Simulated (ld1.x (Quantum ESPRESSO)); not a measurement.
**Cutoff test, Am (Z = 95), TM**

americium (Am), norm-conserving Troullier–Martins (Kleinman–Bylander form), made with ld1.x (Quantum ESPRESSO) 7.5 (PBEsol, fully relativistic). Core [Rn], reference 5f7 6d0 7s2 7p0. Waves: 7p (bound, empty): rc 3.45 bohr; 6d (bound, empty): rc 3.60 bohr; 5f (bound): rc 1.75 bohr; 7s (bound): rc 2.90 bohr. Local part: the s channel. Core correction: a·sin(br)/r model core inside 1.10 bohr.

Open shells are filled in proportion to 2j + 1 (rel_dist='average').

The pseudo-atom Hamiltonian at the reference potential is diagonalised in spherical Bessel functions j_l(qr) that vanish at 20 bohr, with q² up to the cutoff. All-electron valence levels (Ry): 7p1/2 -0.0982, 7p3/2 -0.0582, 6d3/2 -0.1093, 6d5/2 -0.0789, 5f5/2 -0.2296, 5f7/2 -0.1449, 7s -0.2886.

Question: How do the lowest levels (Ry) of each channel move with the cutoff, and are there ghosts?

Answer:

| cutoff (Ry) | p1/2 #1 | p1/2 #2 | p3/2 #1 | p3/2 #2 | p3/2 #3 | d3/2 #1 | d5/2 #1 | f5/2 #1 | f7/2 #1 | s #1 | Σ f·Δε (mRy) |
| --- | --- | --- | --- | --- | --- | --- | --- | --- | --- | --- | --- |
| 8 | -0.0979 | 0.0453 | -70.4800 | -0.0553 | 0.0600 | -0.1001 | -0.0743 | 0.0976 | 0.0976 | -0.2875 | 1953.6 |
| 15 | -0.0981 | 0.0453 | -76.4025 | -0.0578 | 0.0588 | -0.1093 | -0.0789 | 0.0976 | 0.0976 | -0.2882 | 1952.2 |
| 25 | -0.0981 | 0.0453 | -77.6523 | -0.0580 | 0.0587 | -0.1093 | -0.0789 | 0.0976 | 0.0976 | -0.2885 | 1951.5 |
| 40 | -0.0982 | 0.0453 | -77.9613 | -0.0580 | 0.0587 | -0.1093 | -0.0789 | 0.0975 | 0.0975 | -0.2886 | 1951.0 |
| 55 | -0.0982 | 0.0453 | -77.9931 | -0.0580 | 0.0587 | -0.1093 | -0.0789 | 0.0695 | 0.0930 | -0.2886 | 1848.8 |
| 80 | -0.0982 | 0.0453 | -78.0131 | -0.0580 | 0.0587 | -0.1093 | -0.0789 | -0.2149 | -0.1334 | -0.2886 | 89.7 |
| 110 | -0.0982 | 0.0453 | -78.0148 | -0.0580 | 0.0587 | -0.1093 | -0.0789 | -0.2294 | -0.1447 | -0.2886 | 1.1 |
| 160 | -0.0982 | 0.0453 | -78.0152 | -0.0580 | 0.0587 | -0.1093 | -0.0789 | -0.2295 | -0.1448 | -0.2886 | 0.4 |
| 400 | -0.0982 | 0.0453 | -78.0154 | -0.0580 | 0.0587 | -0.1093 | -0.0789 | -0.2296 | -0.1449 | -0.2886 | 0.0 |

Result: ghost state, extra bound levels that the all-electron valence spectrum of the same l lacks: p3/2 at -1061.5 eV (a true bound ghost makes a file unfit for plane-wave use); 10 mRy is reached at 100 Ry and 1 mRy at 120 Ry.

Its largest configuration-test error is -1284 meV.

Timing: the run behind this took 3.7 s (wall time) on one thread (processor not recorded).
